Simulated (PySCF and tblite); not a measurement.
Results of a calculation; reference values are marked as such.
C9H8O3S2, numbered as in [CH3:1][O:2][C:3](=[O:4])[c:5]1[cH:6][s:7][c:8]2[c:9]([O:10][CH3:11])[cH:12][s:13][c:14]12.

Conformers came from 150 starts (ETKDG and KDG, MMFF94s, GFN2-xTB); geometries are GFN2-xTB. Energies: CAM-B3LYP-D3(BJ)/6-31G*, with GFN2-xTB thermal terms (modes under about 100 cm⁻¹ blended into free rotors). Symmetry numbers and mirror images are counted. Conformers within 2.5 kcal/mol (GFN2-xTB free energy) were kept, 4 at most. Codes: tblite and PySCF.

Rotational constants are equilibrium values for the commonest isotopes; dipoles come from the energy level named.

Torsions listed: C1–O2–C3–O4, O2–C3–C5–C6, C8–C9–O10–C11.

| conformer | shape | symmetry | weight % |
| --- | --- | --- | --- |
| 1 | 0°, 0°, 180° | Cs | 60.1 |
| 2 | 0°, 180°, 180° | Cs | 39.6 |
| 3 | 0°, 0°, 0° | Cs | 0.2 |
| 4 | 0°, 180°, 0° | Cs | 0.1 |

Sets of constants, in random order:

```csv
set,A (MHz),B (MHz),C (MHz),abs μa (D),abs μb (D),abs μc (D)
P,1224,338,266,0.70,1.04,0.00
Q,1091,392,289,1.01,0.14,0.02
R,1078,374,279,2.00,2.24,0.00
S,1146,364,277,0.27,3.16,0.01
```

Match each set to its conformer.

P is conformer 1, Q is conformer 4, R is conformer 2, S is conformer 3.

The minima are those of GFN2-xTB; planar forms about aryl–S or allylic bonds may be saddles in DFT.


Conformer gaps in 6-31G* on xTB geometries can be 2 kcal/mol off for S=O, P=O and other polar bonds.

The run behind this (22 atoms in its input) needed 6 min (wall time) on one thread of Arm Neoverse V1. The host was shared with other jobs, which can slow a run.
